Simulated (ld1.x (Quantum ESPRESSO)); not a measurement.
## Configuration tests for lithium (Li) (TM)

- Element: Li (Z = 3)
- Generator: ld1.x (Quantum ESPRESSO) 7.5
- Type: norm-conserving Troullier–Martins (Kleinman–Bylander form)
- Functional: LDA (PZ)
- Relativity: scalar-relativistic
- Frozen core: none
- Valence charge: 3
- Reference configuration: 1s2 2s0.5 2p0 (charge +0.5)
- Partial waves: 1s (bound): rc 0.75 bohr; 2p (bound, empty): rc 4.20 bohr; 3d channel at 0.45 Ry: rc 4.40 bohr
- Local potential: all-electron potential smoothed inside 1.80 bohr (lloc = -2)
- Core correction: none

Occupied shells without a wave of their own: 2s. They enter only through the test configuration that unscreens the potential.

Energies are relative to the spin-unpolarised reference configuration 1s2 2s0.5 2p0; without spin polarisation the order of configurations can differ from experiment. Spin-polarised rows fill each open shell by Hund’s rule, majority spin first. Not all tests gave a result: 2 of 6 tests not solved or not reliable.

```csv
valence configuration,charge,ΔE all-electron (eV),error AE − PS (meV)
1s2 2s1 2p0,0,-2.045,-85
1s2 2s0 2p1,0,-0.291,+82
1s1 2s1 2p0,+1,65.333,-436
1s2 2s1 2p0 (spin-polarised),0,-2.278,-92
```

Levels in the configuration 1s2 2s0 2p1:

```json
{"level": "1s", "all-electron (eV)": "-52.543", "pseudo (eV)": "-52.397"}
{"level": "2p", "all-electron (eV)": "-1.583", "pseudo (eV)": "-1.535"}
```

The 2s level has no wave, so the channel is fitted at the deeper level alone: the likely source of the large errors.

The run behind this took 0.6 s on one thread (processor not recorded).
